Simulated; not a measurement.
Input and output for CH₃AlClFO (`O[CH2][Al]([F])[Cl]`).

```yaml
crystal:
  periodic: [false, false, false]
  atoms:
    - {symbol: O, position_ang: [0.078030, 0.072966, 1.669220]}
    - {symbol: C, position_ang: [0.051277, -0.710717, 0.482335]}
    - {symbol: Al, position_ang: [-0.257442, 0.362572, -1.128845]}
    - {symbol: F, position_ang: [-0.836781, -0.255179, -2.536238]}
    - {symbol: Cl, position_ang: [0.219420, 2.396547, -1.061437]}
    - {symbol: H, position_ang: [0.655140, 0.829143, 1.537360]}
    - {symbol: H, position_ang: [0.955634, -1.330415, 0.385989]}
    - {symbol: H, position_ang: [-0.773078, -1.421917, 0.595717]}
basis:
  gaussian: {orbitals: def2-mTZVP}
hamiltonian: {xc: {name: B2GP-PLYP}}
output: {forces: true}
```

```sh
$ dft run in.yaml --threads 2 --pin off --events-out ev --progress --plain --max-ram 4352MiB
```

Output, abridged:

```
Functional definition: B2GP-PLYP
1021 factors; integrals over basis functions are off by at most 1.1e-3 eV
mean field evaluation 1: about -24947.0923 eV, gradient 5.1e1 eV
mean field evaluation 2: about -24947.1400 eV, gradient 5.1e1 eV
mean field evaluation 4: about -24951.5630 eV, gradient 3.5e0 eV
mean field evaluation 8: about -24951.5940 eV, gradient 2.3e-1 eV
mean field evaluation 16: about -24951.5942 eV, gradient 1.0e-4 eV
mean field -24951.59416410 eV, -916.9541727327 hartree, gradient 3.4e-6 eV, S^2 0.000000; 0 other end points of the search recorded, 0 dependent functions left out
13 core orbitals not correlated: weight in the atoms' cores, before any rotation towards them, 1.000 or more for the frozen orbitals, at most 0.000 for the correlated occupied ones
reference -24951.59428792 eV, -916.9541772830 hartree; 15, 15 occupied and 87, 87 virtual orbitals, 1021 factors
second order -22.78943916 eV of doubles, -0.00000000 eV of singles
Total energy: -24959.79848602 eV, -917.2556760021 hartree
Atom 0 at     0.078030     0.072966     1.669220 Å, force    -0.125604     0.079624     0.351107 eV/Å
Atom 1 at     0.051277    -0.710717     0.482335 Å, force     0.006080    -0.488768    -0.452986 eV/Å
Atom 2 at    -0.257442     0.362572    -1.128845 Å, force     0.006894     0.023756     0.070751 eV/Å
Atom 3 at    -0.836781    -0.255179    -2.536238 Å, force    -0.062332    -0.072045    -0.137870 eV/Å
Atom 4 at     0.219420     2.396547    -1.061437 Å, force     0.028619     0.109833     0.007201 eV/Å
Atom 5 at     0.655140     0.829143     1.537360 Å, force     0.142328     0.169903     0.037311 eV/Å
Atom 6 at     0.955634    -1.330415     0.385989 Å, force    -0.118310     0.081924     0.074106 eV/Å
Atom 7 at    -0.773078    -1.421917     0.595717 Å, force     0.122325     0.095773     0.050380 eV/Å
Dipole moment:     0.187244    -0.189929     0.051549 e Å
```

Run time 8.5 s (2 threads of an Arm Neoverse V1 on a shared host); peak host memory 0.4 GiB.
